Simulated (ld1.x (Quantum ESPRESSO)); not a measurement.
**Pu: ultrasoft pseudisation with PBEsol, scalar-relativistic reference atom.**

```json
{
  "Element": "plutonium",
  "Generator": "ld1.x (Quantum ESPRESSO) 7.5",
  "Type": "ultrasoft",
  "Functional": "PBEsol",
  "Relativity": "scalar-relativistic",
  "Frozen core": "[Xe] 4f14 5d10",
  "Valence charge": "16",
  "Reference configuration": "5f6 6s2 6p6 6d0 7s0.5 7p0 (charge +1.5)",
  "Partial waves": "6s (bound): rcut 1.95, rcutus 2.30 bohr; 7s (bound): rcut 1.95, rcutus 2.30 bohr; 6p (bound): rcut 2.70, rcutus 2.95 bohr; 7p (bound, empty): rcut 2.70, rcutus 2.95 bohr; 6d (bound, empty): rcut 2.75, rcutus 3.80 bohr; 6d channel at -0.3 Ry: rcut 2.75, rcutus 3.80 bohr; 5f (bound): rcut 1.15, rcutus 1.50 bohr; 5f channel at 2.95 Ry: rcut 1.15, rcutus 1.50 bohr",
  "Local potential": "all-electron potential smoothed inside 2.75 bohr (lloc = -1)",
  "Core correction": "Bessel-smoothed model core, default radius (core density twice the valence density)",
  "Augmentation charge": "PSQ, radius 0.95 bohr"
}
```

All-electron outer shells of the reference configuration (PBEsol, scalar-relativistic, ld1.x):

| shell | level (eV) | outermost node (bohr) | outermost maximum (bohr) |
| --- | --- | --- | --- |
| 5p | -232.46 | 0.39 | 0.67 |
| 5d | -115.49 | 0.41 | 0.76 |
| 6s | -58.78 | 0.75 | 1.29 |
| 6p | -32.11 | 0.85 | 1.56 |
| 7s | -11.64 | 1.68 | 3.22 |
| 5f | -11.58 | 0.42 | 0.99 |
| 6d | -9.87 | 1.03 | 2.30 |
| 7p | -7.25 | 2.13 | 4.29 |

Question: Does the generator finish with these settings?

Answer: Yes, a potential is produced and its reference levels are reproduced.

Question: Is the overlap operator S = 1 + Σ q|β⟩⟨β| positive definite (Bessel basis up to 400 Ry)?

Answer: No: its lowest eigenvalue is -0.780, in the p channel, so the generalised eigenproblem breaks down once the basis is large enough.

Question: Tests: 5f6 6s2 6p6 6d0 7s2 7p0; 5f6 6s2 6p6 6d0 7s1 7p0; 5f6 6s2 6p6 6d0 7s0 7p0; 5f5 6s2 6p6 6d0 7s2 7p0; 5f5 6s2 6p6 6d0 7s0 7p0; 5f6 6s1 6p6 6d0 7s2 7p0; 5f6 6s2 6p6 6d0 7s1 7p1. Which has the largest error in its energy relative to the reference configuration, and how large is it?

Answer: 5f6 6s1 6p6 6d0 7s2 7p0, with -436 meV (all-electron minus pseudo) on +42.67 eV.

The ghost test of this file was not conclusive. Its overlap operator is not positive definite in a basis up to 400 Ry (lowest eigenvalue p -0.78), so the file is unfit for use: the generalised eigenproblem breaks down once the basis is large enough, and its test numbers describe a broken file.

Run time: the calculation behind this took 2.7 s of wall time on one thread (processor not recorded).
